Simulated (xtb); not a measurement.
xtb input (GFN2-xTB):

```bash
xtb mol.xyz --gfn 2 --ohess tight --chrg 0 --uhf 1
```
mol.xyz:
```
8

C     -1.46235452    -0.10746344    -0.22133623
Si     0.39152492    -0.41086745     0.02300281
O      0.95738752     1.15023314     0.11067596
H     -1.93623065    -1.09399532    -0.29683412
H     -1.67816612     0.41958661    -1.09223142
H     -1.90036083     0.38764207     0.66071366
H      0.94427273    -1.13390327    -1.11696609
H      0.60889467    -1.19561867     1.25844819
```

Output:

```
           -------------------------------------------------
          |                Calculation Setup                |
           -------------------------------------------------

           -------------------------------------------------
          |                 G F N 2 - x T B                 |
           -------------------------------------------------

        Reference                      10.1021/acs.jctc.8b01176
      * Hamiltonian:
        H0-scaling (s, p, d)           1.850000    2.230000    2.230000
        zeta-weighting                 0.500000
      * Dispersion:
        s8                             2.700000
        a1                             0.520000
        a2                             5.000000
        s9                             5.000000
      * Repulsion:
        kExp                           1.500000    1.000000
        rExp                           1.000000
      * Coulomb:
        alpha                          2.000000
        third order                    shell-resolved
        anisotropic                    true
        a3                             3.000000
        a5                             4.000000
        cn-shift                       1.200000
        cn-exp                         4.000000
        max-rad                        5.000000

          ...................................................
          :                      SETUP                      :
          :.................................................:
          :  # basis functions                  23          :
          :  # atomic orbitals                  22          :
          :  # shells                           12          :
          :  # electrons                        19          :
          :  max. iterations                   250          :
          :  Hamiltonian                  GFN2-xTB          :
          :  restarted?                      false          :
          :  GBSA solvation                  false          :
          :  PC potential                    false          :
          :  electronic temp.          300.0000000     K    :
          :  accuracy                    1.0000000          :
          :  -> integral cutoff          0.2500000E+02      :
          :  -> integral neglect         0.1000000E-07      :
          :  -> SCF convergence          0.1000000E-05 Eh   :
          :  -> wf. convergence          0.1000000E-03 e    :
          :  Broyden damping             0.4000000          :
          :  net charge                          0          :
          :  unpaired electrons                  1          :
          ...................................................

 iter      E             dE          RMSdq      gap      omega  full diag
   1    -10.3906730 -0.103907E+02  0.883E+00    7.22       0.0  T
   2    -10.4020978 -0.114248E-01  0.746E+00    5.42       1.0  T
   3    -10.4899219 -0.878241E-01  0.459E+00    6.83       1.0  T
   4    -10.5012512 -0.113294E-01  0.219E+00    6.46       1.0  T
   5    -10.5276734 -0.264221E-01  0.956E-01    6.68       1.0  T
   6    -10.5285692 -0.895831E-03  0.445E-01    6.77       1.0  T
[...]
rotational constants/cm⁻¹ :        0.6409016E+00   0.2394364E+00   0.1925123E+00

 * 6 selected distances

     #   Z          #   Z                                           value/Å
     2  14 Si       3   8 O                                       1.5266022 (max)
     1   6 C        4   1 H                                       1.0763817
     1   6 C        5   1 H                                       1.0759046 (min)
     1   6 C        6   1 H                                       1.0760215
     2  14 Si       7   1 H                                       1.4701562
     2  14 Si       8   1 H                                       1.4705191

 * 3 distinct bonds (by element types)

   Z      Z             #   av. dist./Å        max./Å        min./Å
Molecule has the following symmetry elements: (sigma)
It seems to be the Cs point group
   1 H    6 C           3     1.0761026     1.0763817     1.0759046
   1 H   14 Si          2     1.4703377     1.4705191     1.4701562
   8 O   14 Si          1     1.5266022     1.5266022     1.5266022

           -------------------------------------------------
          |               Frequency Printout                |
           -------------------------------------------------
 projected vibrational frequencies (cm⁻¹)
eigval :       -0.00    -0.00    -0.00     0.00     0.00     0.00
eigval :      132.84   158.02   255.59   448.20   590.35   692.81
eigval :      709.91   721.93   828.33  1143.72  1263.04  1404.77
eigval :     1422.37  2154.92  2193.17  3097.87  3147.03  3150.12
 reduced masses (amu)
   1: 10.01   2: 19.03   3: 16.26   4: 18.21   5: 18.73   6: 13.59   7:  2.74   8: 15.97
   9:  4.72  10: 16.71  11:  3.86  12:  2.63  13:  1.94  14:  1.92  15:  2.02  16:  3.53
  17: 19.02  18:  1.86  19:  1.84  20:  2.06  21:  1.51  22:  1.17  23:  2.05  24:  2.05
 IR intensities (km·mol⁻¹)
   1:  0.50   2:  3.00   3:  6.77   4:  5.05   5:  3.19   6:  3.23   7:  1.26   8: 18.12
   9: 15.93  10:  8.49  11: 93.83  12: 53.76  13:  1.03  14:  1.31  15:135.93  16: 23.41
  17: 77.74  18:  3.10  19:  6.16  20:195.83  21: 43.37  22:  3.70  23:  8.09  24:  3.93
 Raman intensities (Ä⁴*amu⁻¹)
   1:  0.00   2:  0.00   3:  0.00   4:  0.00   5:  0.00   6:  0.00   7:  0.00   8:  0.00
   9:  0.00  10:  0.00  11:  0.00  12:  0.00  13:  0.00  14:  0.00  15:  0.00  16:  0.00
  17:  0.00  18:  0.00  19:  0.00  20:  0.00  21:  0.00  22:  0.00  23:  0.00  24:  0.00
 output can be read by thermo (or use thermo option).
 writing <g98.out> molden fake output.
 recommended (thermochemical) frequency scaling factor: 1.0
           -------------------------------------------------
          |             Thermodynamic Functions             |
           -------------------------------------------------

cs  symmetry found (for desy threshold:  0.10E+00) used in thermo

          ...................................................
          :                      SETUP                      :
          :.................................................:
          :  # frequencies                          18      :
          :  # imaginary freq.                       0      :
          :  linear?                             false      :
          :  only rotor calc.                    false      :
          :  symmetry                               cs      :
          :  rotational number                       1      :
          :  scaling factor                  1.0000000      :
          :  rotor cutoff                   50.0000000 cm⁻¹ :
          :  imag. cutoff                  -20.0000000 cm⁻¹ :
          :.................................................:

    mode    ω/cm⁻¹     T·S(HO)/kcal·mol⁻¹    T·S(FR)/kcal·mol⁻¹   T·S(vib)
   ------------------------------------------------------------------------
       1    132.84    -0.86599 ( 98.03%)    -0.76648 (  1.97%)    -0.86403
       2    158.02    -0.76725 ( 99.01%)    -0.71515 (  0.99%)    -0.76673
       3    255.59    -0.50438 ( 99.85%)    -0.57290 (  0.15%)    -0.50448
   ------------------------------------------------------------------------

   temp. (K)  partition function   enthalpy   heat capacity  entropy
                                   cal/mol     cal/K/mol   cal/K/mol   J/K/mol
 298.15  VIB   7.61                 1669.364     11.630      9.625
         ROT  0.308E+05              888.752      2.981     23.517
         INT  0.234E+06             2558.116     14.611     33.142
         TR   0.462E+27             1481.254      4.968     38.234
         TOT                        4039.3702    19.5787    71.3761   298.6377

       T/K    H(0)-H(T)+PV         H(T)/Eh          T*S/Eh         G(T)/Eh
   ------------------------------------------------------------------------
    298.15    0.643715E-02    0.600082E-01    0.339131E-01    0.260951E-01
   ------------------------------------------------------------------------

         :::::::::::::::::::::::::::::::::::::::::::::::::::::
Note: The following floating-point exceptions are signalling: IEEE_DENORMAL
normal termination of xtb
         ::                  THERMODYNAMIC                  ::
         :::::::::::::::::::::::::::::::::::::::::::::::::::::
         :: total free energy         -10.426497740871 Eh   ::
         ::.................................................::
         :: total energy              -10.452592870411 Eh   ::
         :: zero point energy           0.053571079246 Eh   ::
         :: G(RRHO) w/o ZPVE           -0.027475949705 Eh   ::
         :: G(RRHO) contrib.            0.026095129541 Eh   ::
         :::::::::::::::::::::::::::::::::::::::::::::::::::::

optimized geometry written to: xtbopt.xyz

           -------------------------------------------------
          | TOTAL ENERGY              -10.452592870411 Eh   |
          | TOTAL ENTHALPY            -10.392584644960 Eh   |
          | TOTAL FREE ENERGY         -10.426497740871 Eh   |
          | GRADIENT NORM               0.000640584055 Eh/α |
          | HOMO-LUMO GAP               6.423830681833 eV   |
           -------------------------------------------------

------------------------------------------------------------------------
------------------------------------------------------------------------
 total:
 SCF:
 ANC optimizer:
 analytical hessian:
```
